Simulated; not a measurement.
Reactions of `CC[O][AlH2]`.

Calculated with an electronic-structure code (gas phase, PBE0-D4/def2-TZVP geometries, no zero-point term in ΔE). CBS: MP2 limit from def2 TZ/QZ plus the TZ coupled-cluster correction, frozen cores. This one scheme is used for every species. DFT in def2-TZVPP. def2 core potentials past Kr. For In outer-core shells are correlated without core-valence functions, which leaves a few kJ/mol of doubt a bond. Each species was taken in one conformer, which may not be the lowest. Close contacts that the SMILES don't draw, and that count in the energies: Al···F 2.00 Å in `FC[S][AlH2]`.

```tsv
reaction	ωB97X-V (eV)	CCSD/CBS(def2) (eV)	r2SCAN-D4 (eV)	CCSD(T)/CBS(def2) (eV)
`CC[O][AlH2]` + `CC(C)(C)S` → `CSC(C)(C)C` + `C[O][AlH2]`	0.20	0.22	0.20	0.20
`CC[O][AlH2]` + `OB1CC1` → `[AlH2][O]B1CC1` + ethanol	-0.04	-0.08	-0.05	-0.06
`CC[O][AlH2]` + `C#CS[SiH3]` → `[AlH2][S][SiH3]` + `C#COCC`	0.48	0.57	0.50	0.57
`CC[O][AlH2]` + `CNN` → `CN(C)N` + `C[O][AlH2]`	0.24	0.26	0.23	0.25
`CC[O][AlH2]` + `C[SiH](F)CCl` → `[AlH2][CH2]Cl` + `CCO[SiH](C)F`	0.34	0.32	0.36	0.34
`CC[O][AlH2]` + `C[NH][InH2]` → `CC[N](C)[InH2]` + `[OH][AlH2]`	-0.21	-0.28	-0.24	-0.32
`CC[O][AlH2]` + `C#C[SiH2][SiH2]C` → `C[SiH2][SiH2][AlH2]` + `C#COCC`	2.40	2.59	2.39	2.56
`CC[O][AlH2]` + `C#CO` → `C#COCC` + `[OH][AlH2]`	-0.20	-0.21	-0.22	-0.23
`CC[O][AlH2]` + `FCS` → `FC[S][AlH2]` + ethanol	0.19	0.19	0.17	0.16
`CC[O][AlH2]` + orthosilicic acid → `O[Si](O)(O)[O][AlH2]` + ethanol	-0.22	-0.25	-0.21	-0.24
```

Largest T1 diagnostic: 0.016, for `C[NH][InH2]`.

Wall times of runs on species here (5 to 18 atoms): PBE0-D4/def2-TZVPP single point (25 runs), 0.45 to 7 s each on 2 to 8 threads, plus one NVIDIA H100 GPU for 2 of the runs; PBE0-D4/def2-TZVP vibrational analysis (17 runs), 10 s to 6 min each on 2 to 8 threads. They ran on various AMD EPYC, Arm Neoverse and Intel Xeon processors (where recorded). Some hosts and some GPUs were shared, and the program was a development build.
